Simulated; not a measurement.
`[Se]=C[TeH]` + `C[O][GeH3]` → `[GeH3][O]C[TeH]` + `C=[Se]`  (formal exchange of groups at a Te–C bond)

Isolated molecules relaxed with PBE0-D4/def2-TZVP; ΔE leaves out vibrations. CBS: MP2 limit from def2 TZ/QZ plus the TZ coupled-cluster correction, frozen cores. Functionals use def2-TZVPP. def2 core potentials past Kr. For Ge, Se, Te outer-core shells are correlated without core-valence functions, which leaves a few kJ/mol of doubt a bond. Scalar relativity is left out up to krypton. Each species was taken in one conformer, which may not be the lowest.

CCSD(T)/CBS gives +28.1 kJ/mol.

**Question.** Another level gave +37.5 kJ/mol. Which?
A. PBE-D4/def2-TZVPP
B. ωB97X-V/def2-TZVPP
C. PBE0/def2-TZVPP
D. SCS-MP2/def2-TZVPP

**Answer.** C. PBE0 37.5, ωB97X-V 27.3, PBE-D4 42.9, SCS-MP2/def2-TZVPP 32.5 kJ/mol.

Largest T1 diagnostic among the species: 0.015.

In def2-TZVPP, CCSD(T) changes the Hartree–Fock value by +5.0 kJ/mol (the triples alone add +2.7 kJ/mol) and MP2 changes it by +14.1 kJ/mol. From PBE to PBE0 (25 % exact exchange), in def2-TZVPP and without D4, ΔE moves by −5.7 kJ/mol.

CCSD(T)/CBS has its own doubt, a few kJ/mol and more with outer-core shells, so smaller differences from it don't rank the levels.

Wall-clock times of runs on species here (4 to 10 atoms): PBE-D4/def2-TZVPP single point (4 runs), 0.55 to 2.4 s each; PBE0-D4/def2-TZVP vibrational analysis (3 runs), 11 to 64 s each. They ran on 2 to 4 threads of various Arm Neoverse and Intel Xeon processors (where recorded). Some hosts were shared, and the program was a development build.
